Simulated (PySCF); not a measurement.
**How methods differ on the excitation energy of Rn**

Rn [Rn] (1S) → Rn [Xe] 4f14 5d10 6s1 6p6 7s1 (3S), as a difference of total energies. All numbers are calculated (PySCF 2.14, scalar relativity through the core potential, in aug-cc-pVTZ-PP with one added diffuse shell each of d, f type with ECP60MDF (6s5p5d3f, 67 functions)). Correlated levels: valence: 5s2 5p6 5d10 frozen. The calculations carry no spin-orbit coupling.

```csv
method,excitation energy (eV)
UHF,24.653
MP2 (valence),23.335
SCS-MP2 (valence),23.181
CCSD (valence),20.414
CCSD(T) (valence),18.038
```

How much does correlation contribute at CCSD(T) (valence)?

18.038 − (24.653) = -6.615 eV, measured against UHF.

The upper state lies above the first ionisation limit, where it may autoionise and the basis confines it. A Rydberg-like electron needs more diffuse functions than a valence basis has.

The promoted electron is Rydberg-like, and one or two diffuse shells describe it only roughly, which tends to raise the upper state.

The coupled-cluster amplitudes are large for the upper state (T1 above 0.03 or a double amplitude above 0.15), so a single reference is strained.
